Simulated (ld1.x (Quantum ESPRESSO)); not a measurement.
Pseudopotential generation for Fr: ultrasoft, PBE, scalar-relativistic.

The input file (ld1.x (Quantum ESPRESSO) 7.5):

```
&input
   title='Fr', zed=87., rel=1, dft='PBE', iswitch=3,
   config='[Rn] 5f-2 6d0 7s0.5 7p0',
   nld=4, rlderiv=5.20, eminld=-2.0, emaxld=5.0, deld=0.02
 /
 &inputp
   pseudotype=3, tm=.true., lloc=-1, rcloc=3.75,
   nlcc=.true., rcore=2.50,
   file_pseudopw='Fr.UPF', file_wfcaegen='ae.wfc', file_wfcncgen='nc.wfc', file_beta='beta', file_chi='chi', file_wfcusgen='us.wfc'
 /
8
7S  1  0   0.50   0.00  2.70  3.70  0.0
7S  1  0   0.00   3.60  2.70  3.70  0.0
7P  2  1   0.00   0.00  3.45  4.00  0.0
7P  2  1   0.00   1.40  3.45  4.00  0.0
6D  3  2   0.00   0.00  3.70  4.35  0.0
6D  3  2   0.00   0.35  3.70  4.35  0.0
5F  4  3  -2.00   0.25  3.55  4.80  0.0
5F  4  3  -2.00   1.75  3.55  4.80  0.0
 &test
   configts(1)='6d0 7s0.5 7p0'
 /
```

Command:

```bash
ld1.x < Fr.in > Fr.out
```

Output (shortened: banner, matrices, multipoles, cross overlaps and the repeated all-electron block are left out):

```
[... start of the log left out ...]
      Wfc-us  7P rcutus= 3.991  Estimated cut-off energy=    10.26 Ry

      Wfc   7P  rcut= 3.435  Using Troullier-Martins method
      Wfc-us  7P rcutus= 3.991  Estimated cut-off energy=     6.18 Ry

      Wfc   6D  rcut= 3.703  Using Troullier-Martins method
      Wfc-us  6D rcutus= 4.302  Estimated cut-off energy=     6.06 Ry

      Wfc   6D  rcut= 3.703  Using Troullier-Martins method
      Wfc-us  6D rcutus= 4.302  Estimated cut-off energy=     9.11 Ry

      Wfc   5F  rcut= 3.522  Using Troullier-Martins method
      Wfc-us  5F rcutus= 4.755  Estimated cut-off energy=     6.80 Ry

      Wfc   5F  rcut= 3.522  Using Troullier-Martins method
      Wfc-us  5F rcutus= 4.755  Estimated cut-off energy=     9.51 Ry

       Warning: n=1, l=0 expected 0 nodes, found 1
       Setting wfc to zero for this iteration
       (This warning will only be printed once per wavefunction)

       Zero norm: self consistency problem; state:  2 (l=  0, j=0.0)

     ------------------- End of pseudopotential generation -------------------

     Computing logarithmic derivative in   5.22190
       Zero norm: self consistency problem; state:  2 (l=  0, j=0.0)
       Zero norm: self consistency problem; state:  2 (l=  0, j=0.0)
       Zero norm: self consistency problem; state:  2 (l=  0, j=0.0)

 %%%%%%%%%%%%%%%%%%%%%%%%%%%%%%%%%%%%%%%%%%%%%%%%%%%%%%%%%%%%%%%%%%%%%%%%%%%%%%
     Error in routine run_pseudo (1):
     Errors in PS-KS equation
 %%%%%%%%%%%%%%%%%%%%%%%%%%%%%%%%%%%%%%%%%%%%%%%%%%%%%%%%%%%%%%%%%%%%%%%%%%%%%%

     stopping ...
```

The run stopped because the pseudo-atom solver did not find the valence states with the expected number of nodes, which is the usual sign of a ghost state.

The run took about 1.1 s on one core of a shared server CPU.
